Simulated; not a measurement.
Species: Bk III. Configuration: [Rn] 5f9 (the NIST ground configuration). All-electron calculation, Dirac Kohn-Sham, PBE, spin-unpolarised, spherical densities, finite nucleus; open shells are shared between the two j in proportion to 2j + 1; Fermi nuclear charge, rms radius 5.82 fm (estimated from 0.836 A^(1/3) + 0.57 fm). Program: a radial shooting solver on a logarithmic mesh with Libxc functionals.

Normalised radial functions P(r) = r R(r) (large component), r in bohr:

```
   r/bohr * 5d3/2, o 6s1/2 (the largest magnitude, 1.33, reaches the edge; | marks zero, & curves that meet)
 0.002616                             *  o
 0.003517                             *  o
 0.004729                             *  o
 0.006358                             *  o
  0.00848                             * o
   0.0114                             *o
  0.01533                            o|*
  0.02061                           o | *
  0.02771                         o   |  *
  0.03725                         o   |    *
  0.05008                           o |       *
  0.06733                             | o        *
  0.09053                             |     o   *
   0.1207                             |    &
   0.1623                        *  o |
   0.2183               *     o       |
   0.2934                *        o   |
   0.3945                             | *    o
   0.5304                             |          o        *
   0.7131                            o|                          *
   0.9588            o                |                   *
    1.289        o                    |         *
    1.719               o             |  *
    2.312                       o     |*
    3.108                            o*
    4.178                             &
    5.618                             &
```

5d3/2: eigenvalue -141.77 eV, 2 radial nodes at r = 0.142, 0.385 bohr, <r> = 0.774 bohr, 90 % of the charge inside 1.13 bohr. 6s1/2: eigenvalue -68.060 eV, 5 radial nodes at r = 0.0140, 0.0582, 0.150, 0.328, 0.704 bohr, <r> = 1.33 bohr, 90 % of the charge inside 1.90 bohr.

Timing: the calculation behind this took 0.27 s of wall time on one thread (processor not recorded).
